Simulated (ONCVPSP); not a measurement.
Wu-Cohen ONCV dataset for Bi (Z = 83), scalar-relativistic all-electron reference.

| Property | Result |
| --- | --- |
| Element | Bi |
| Generator | ONCVPSP 4.0.1 |
| Type | optimised norm-conserving Vanderbilt (ONCV) |
| Functional | Wu-Cohen |
| Relativity | scalar-relativistic |
| Frozen core | [Xe] 4f14 |
| Valence charge | 15 |
| Reference configuration | 5d10 6s2 6p3 |
| Partial waves | 6s: rc 1.45 bohr, ncon 4, nbas 7, qcut 5.8 1/bohr, 2 projectors, debl 1.2 Ha; 6p: rc 2.30 bohr, ncon 4, nbas 8, qcut 3.6 1/bohr, 2 projectors, debl 0.9 Ha; 5d: rc 1.45 bohr, ncon 4, nbas 9, qcut 11.8 1/bohr, local |
| Local potential | the d channel |
| Core correction | Teter function, fcfact 4.5, rcfact 1.4 |

All-electron outer shells of the reference configuration (Wu-Cohen, scalar-relativistic, ld1.x):

| shell | level (eV) | outermost node (bohr) | outermost maximum (bohr) |
| --- | --- | --- | --- |
| 4f | -152.61 | – | 0.34 |
| 5p | -95.81 | 0.48 | 0.86 |
| 5d | -27.02 | 0.51 | 1.03 |
| 6s | -14.53 | 0.98 | 1.88 |
| 6p | -4.60 | 1.14 | 2.44 |

Problem. Does the generator finish with these settings?

Solution. No. ONCVPSP 4.0.1 stopped with "optimize: ERROR ps0norm > uunorm, code will stop": the continuity conditions at rc already need more norm inside rc than the all-electron wave has, so norm conservation cannot be met. It happened in the s channel.

Time and hardware: the ONCVPSP run behind this lasted 0.26 s of wall time on one thread (processor not recorded).
